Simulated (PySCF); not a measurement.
Species: C4H10P2SSe.
Z-matrix (Å and degrees, PBE0-D3(BJ)/def2-SVP geometry), rows numbered from 1:
```
P 
P   1  2.2269
Se  2  2.0963  1  118.94
C   2  1.8488  1  101.79  3   127.27
C   4  1.5198  2  109.89  1   144.96
S   5  1.8229  4  113.36  2   -75.88
C   6  1.8233  5  101.25  4    36.94
C   7  1.5189  6  113.69  5    36.89
H   1  1.4277  2   92.11  3    41.10
H   1  1.4275  2   91.61  3   -52.28
H   4  1.1009  2  105.49  1   -94.98
H   4  1.1023  2  110.42  1    22.33
H   5  1.1029  4  110.00  2    48.62
H   5  1.1003  4  110.60  2   166.74
H   7  1.1032  6  110.28  5   -88.15
H   7  1.1006  6  104.69  5   157.29
H   8  1.1014  2  106.17  1   163.84
H   8  1.1025  2  107.31  1    49.67
```

Computed with PySCF at PBE0/pcSseg-1, non-relativistic, on one gas-phase PBE0-D3(BJ)/def2-SVP geometry that isn't relaxed in the solvent. The solvent is an IEF-PCM continuum (Bondi radii, 1.10 Å for H, scaled by 1.2). Only the electrostatic response of the medium enters. Spin–orbit coupling is left out although an atom past zinc is present.

Gas phase at PBE0/pcSseg-1: HOMO -6.14 eV, LUMO -0.87 eV, dipole 2.70 D.

**Question.** What does the continuum do to the energy, the frontier levels and the dipole at PBE0/pcSseg-1 in acetonitrile and water?

**Answer.** 
| solvent | ε | E(solvent) − E(gas) (kcal/mol) | polarisation term (kcal/mol) | distortion of the solute (kcal/mol) | HOMO (eV) | LUMO (eV) | dipole (D) |
| --- | --- | --- | --- | --- | --- | --- | --- |
| acetonitrile | 35.69 | -10.10 | -12.41 | 2.31 | -6.33 | -0.64 | 4.43 |
| water | 78.36 | -10.37 | -12.81 | 2.44 | -6.34 | -0.64 | 4.49 |

The polarisation term is half the interaction of the solute with the surface charges that it induces; the rest is the cost of distorting the solute's density. The sum is the electrostatic part of solvation alone. From acetonitrile to water the lowering changes by a factor 1.03, Onsager's factor (ε − 1)/(2ε + 1) by 1.02 and ε itself by 2.2.

**Question.** Which radius a makes the point-dipole formula ΔE = −[(ε − 1)/(2ε + 1)]·μ²/a³ give the value in water, with the gas-phase dipole?

**Answer.** μ = 1.062 au and |ΔE| = 0.01653 Eh give a = 1.71 Å; the farthest nucleus lies 3.40 Å from the centroid of the nuclei, so such a sphere wouldn't even hold the nuclei. The formula assumes a rigid point dipole at the centre of a sphere.

**Question.** Which Mulliken charges (PBE0/pcSseg-1) respond most in acetonitrile (means over atoms taken as equivalent)?

**Answer.** 
```
  atoms                         environment  gas (e)  solvent (e)  change
    Se3                selenium bonded to P   -0.375       -0.526  -0.151
     S6                      sulfide sulfur   +0.017       -0.050  -0.067
     P2  phosphorus bonded to 2 C, P and Se   +0.176       +0.236  +0.060
H12/H18                  methylene hydrogen   +0.173       +0.195  +0.022
     P1         three-coordinate phosphorus   -0.004       +0.013  +0.017
H14/H15                  methylene hydrogen   +0.174       +0.188  +0.014
```

**Question.** Which Mayer bond orders change most in acetonitrile?

**Answer.** 
```csv
bond,length (Å),gas,solvent,change
P2–Se3,2.096,1.528,1.407,-0.121
P1–P2,2.227,0.921,0.950,+0.029
C8–P2,1.844,0.868,0.886,+0.018
S6–C7,1.823,1.003,0.985,-0.018
P2–C4,1.849,0.858,0.875,+0.017
C5–S6,1.823,0.999,0.984,-0.015
C7–C8,1.519,0.991,1.001,+0.010
C8–H18,1.102,0.931,0.922,-0.009
```

**Question.** How do the nuclear quadrupole coupling constants eQVzz/h respond in acetonitrile?

**Answer.** 
```json
{"nucleus": "33S at S6", "Q (barn)": "-0.06781", "gas (MHz)": "50.38", "solvent (MHz)": "48.40", "η gas": "0.62", "η solvent": "0.63"}
```

The run took 70 s on Intel Xeon Platinum 8488C, one thread, shared host, and the process peaked at 1.4 GiB of memory. This is the whole shielding run at PBE0/pcSseg-1 in water, SCF included.
